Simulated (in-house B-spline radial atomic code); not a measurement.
Whole-atom quantities along the 24-electron series, configuration [Ar] 3d6. Breit and QED terms are first order and not part of the total energy; the density at the nucleus is averaged over the nuclear charge. Computed with an all-electron radial atomic-structure program (B-spline basis): Dirac-Hartree-Fock, average of the configuration, finite nuclei.

```
  ion   Z  E/Z² (Eh)  Σ<r²> (bohr²)  n(0)/Z³ (bohr⁻³)  Lamb diamagnetic shielding (ppm)  repulsion over attraction  Breit energy (eV)  self-energy (eV)  vacuum polarisation (eV)  Dirac less non-relativistic energy (Eh)
Hf48+  72    -2.5452        0.63377            2.9734                              7409                   0.064055             384.45            341.22                   -59.867                                  -748.72
Ta49+  73          ?              ?                 ?                                 ?                          ?                  ?                 ?                         ?                                        ?
 W50+  74    -2.5648        0.59081            3.2123                           7692.35                   0.062177             421.36            378.78                     -68.4                                  -846.23
Re51+  75    -2.5746        0.57085            3.3426                           7836.73                   0.061267             440.76            398.82                   -73.069                                  -898.73
Os52+  76    -2.5845        0.55182            3.4709                           7982.95                   0.060376              460.8            419.75                   -78.017                                  -953.81
Ir53+  77    -2.5943        0.53365            3.6186                           8131.22                   0.059503             481.51            441.59                   -83.287                                 -1011.68
Pt54+  78    -2.6042         0.5163            3.7659                           8281.48                   0.058647             502.91            464.38                   -88.873                                 -1072.36
Au55+  79          ?              ?                 ?                                 ?                          ?                  ?                 ?                         ?                                        ?
Hg56+  80    -2.6241        0.48387            4.0876                            8588.5                   0.056983              547.8            513.03                   -101.11                                 -1202.75
Tl57+  81          ?              ?                 ?                                 ?                          ?                  ?                 ?                         ?                                        ?
Pb58+  82    -2.6442        0.45417             4.446                           8904.76                   0.055381             595.65            566.04                   -114.92                                 -1345.99
Bi59+  83    -2.6543        0.44024            4.6397                            9066.6                   0.054601             620.72             594.3                   -122.47                                 -1422.76
Po60+  84    -2.6645         0.4269            4.8355                           9230.98                   0.053835             646.59             623.8                   -130.48                                 -1503.11
At61+  85    -2.6748        0.41409            5.0698                           9398.29                    0.05308              673.3            654.57                   -139.05                                 -1587.38
Rn62+  86    -2.6851         0.4018            5.2388                           9567.83                   0.052341              700.8            686.66                   -147.99                                 -1675.16
Fr63+  87    -2.6956        0.38999            5.4847                           9740.84                   0.051611              729.2            720.17                   -157.63                                 -1767.37
Ra64+  88    -2.7062        0.37864            5.7341                           9916.87                   0.050893             758.48            755.16                   -167.86                                 -1863.79
Ac65+  89    -2.7169        0.36773            6.0406                           10096.5                   0.050185             788.71            791.72                   -178.85                                 -1964.89
Th66+  90    -2.7276        0.35723            6.2699                           10278.7                    0.04949             819.82            829.87                   -190.29                                 -2070.06
Pa67+  91    -2.7386        0.34713            6.6351                           10465.5                     0.0488             851.99            869.76                   -202.79                                 -2180.78
 U68+  92    -2.7496         0.3374            6.8632                           10654.6                   0.048127             885.05            911.42                   -215.66                                 -2295.54
```

Task: Fill in the row of Ta49+.

Result: E/Z² (Eh): -2.555; Σ<r²> (bohr²): 0.61176; n(0)/Z³ (bohr⁻³): 3.0909; Lamb diamagnetic shielding (ppm): 7549.8; repulsion over attraction: 0.063106; Breit energy (eV): 402.6; self-energy (eV): 359.59; vacuum polarisation (eV): -64.006; Dirac less non-relativistic energy (Eh): -796.27.

Task: Fill in the row of Au55+.

Result: E/Z² (Eh): -2.6141; Σ<r²> (bohr²): 0.49973; n(0)/Z³ (bohr⁻³): 3.925; Lamb diamagnetic shielding (ppm): 8433.9; repulsion over attraction: 0.057807; Breit energy (eV): 525; self-energy (eV): 488.18; vacuum polarisation (eV): -94.812; Dirac less non-relativistic energy (Eh): -1136.02.

Task: Fill in the row of Tl57+.

Result: E/Z² (Eh): -2.6341; Σ<r²> (bohr²): 0.4687; n(0)/Z³ (bohr⁻³): 4.2643; Lamb diamagnetic shielding (ppm): 8745.44; repulsion over attraction: 0.056175; Breit energy (eV): 571.35; self-energy (eV): 538.97; vacuum polarisation (eV): -107.81; Dirac less non-relativistic energy (Eh): -1272.71.

Task: With what power of Z does the column «Dirac less non-relativistic energy (Eh)» change over this range?

Result: A fit of the logarithm of its size against log Z from Z = 72 to 92 has slope 4.57. An unscreened hydrogenic electron would give 4 at low Z; screening and relativity both raise the apparent power.

Cost: 42 timed runs behind this needed 0.03 to 0.97 s of wall time each (median 0.29 s), on one thread (processor not recorded).
